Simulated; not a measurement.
`[SiH3][CH2][GaH][SH]` + `[NH2][SnH3]` → `[SiH3][NH][SnH3]` + `[CH3][GaH][SH]`  (ligand exchange at the Si–C bond)

Isolated molecules relaxed with PBE0-D4/def2-TZVP; ΔE leaves out vibrations. CBS: MP2 limit from def2 TZ/QZ plus the TZ coupled-cluster correction, frozen cores. DFT in def2-TZVPP. B3LYP here is the variant with VWN-RPA as its local correlation; programs differ in this. Elements past krypton have def2 core potentials. For Ga, Sn outer-core shells are correlated without core-valence functions, which leaves a few kJ/mol of doubt a bond. Scalar relativity is left out up to krypton. One conformer a species, not always the lowest.

Is it downhill or uphill in electronic energy at CCSD(T)/CBS, and by how much? (Best estimate.)

The program gave: Downhill: ΔE = -49.4 kJ/mol.

What do these levels give: PBE-D4, r2SCAN-D4, B3LYP-D4, ωB97M-V, B2PLYP, PBE, r2SCAN, PBE0, HF/def2-TZVPP, MP2/def2-TZVPP, CCSD(T)/def2-TZVPP, MP2/def2-QZVPP? (Estimate.)

The calculation gave: PBE-D4 -39.9, r2SCAN-D4 -46.9, B3LYP-D4 -50.1, ωB97M-V -49.3, B2PLYP -52.6, PBE -41.6, r2SCAN -47.5, PBE0 -45.2, HF/def2-TZVPP -64.0, MP2/def2-TZVPP -50.1, CCSD(T)/def2-TZVPP -48.8, MP2/def2-QZVPP -51.0 kJ/mol.

Largest T1 diagnostic among the species: 0.013.

From PBE to PBE0 (25 % exact exchange), in def2-TZVPP and without D4, ΔE moves by −3.7 kJ/mol. In def2-TZVPP, CCSD(T) changes the Hartree–Fock value by +15.2 kJ/mol (the triples alone add +2.4 kJ/mol) and MP2 changes it by +13.9 kJ/mol.

Wall times of runs on species here (7 to 11 atoms): PBE-D4/def2-TZVPP single point (4 runs), 1.8 to 3.9 s each on 2 to 4 threads; r2SCAN-D4/def2-TZVPP single point (4 runs), 3.7 to 8 s each on 2 to 4 threads; MP2/def2-QZVPP single point (4 runs), 9.5 to 29 s each on 2 to 4 threads; PBE0-D4/def2-TZVP vibrational analysis (3 runs), 56 s to 3.2 min each on 2 threads. They ran on Arm Neoverse V1 or Arm Neoverse V2 (where recorded). Some hosts were shared, and the program was a development build.
